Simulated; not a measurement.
C₂H₅BO₂ (`C=COBO`), relaxed with RKS PBE-D4/def2-SVP in the Gaussian-basis code of the program from a rough embedded geometry. The force threshold is 0.03 eV/Å; the program also tests the step.

Charge 0, multiplicity 1.

Start:

```xyz
10

C    -1.100   -0.632    1.260
C    -1.095    0.473    0.546
O    -0.100    0.858   -0.392
B     1.112    0.234   -0.726
O     2.047    0.741   -1.730
H    -1.844   -0.906    1.917
H    -0.289   -1.383    1.093
H    -1.958    1.162    0.685
H     1.485   -0.792   -0.096
H     1.740    0.245   -2.557
```

```csv
step,energy (eV),largest force (eV/Å),largest move (Å)
1,-6913.1333,3.004,0.000
2,-6913.5678,1.726,0.140
3,-6913.6375,0.755,0.124
4,-6913.7945,0.516,0.200
5,-6913.9471,0.999,0.200
6,-6914.1104,0.389,0.200
7,-6914.1639,0.339,0.200
8,-6914.1643,0.667,0.183
9,-6914.1957,0.142,0.140
10,-6914.1969,0.345,0.195
11,-6914.2032,0.141,0.024
12,-6914.2060,0.034,0.034
13,-6914.2062,0.012,0.016
```

End:

```xyz
10

C    -1.103   -0.744    1.168
C    -1.034    0.456    0.568
O    -0.300    0.760   -0.543
B     0.961    0.281   -0.804
O     1.436    0.515   -2.059
H    -1.744   -0.870    2.052
H    -0.544   -1.617    0.800
H    -1.623    1.322    0.917
H     1.606   -0.294    0.058
H     2.346    0.191   -2.158
```

It took 20 s on 2 threads of an Arm Neoverse V2 on a shared host, with 0.12 GiB of host memory at the peak.
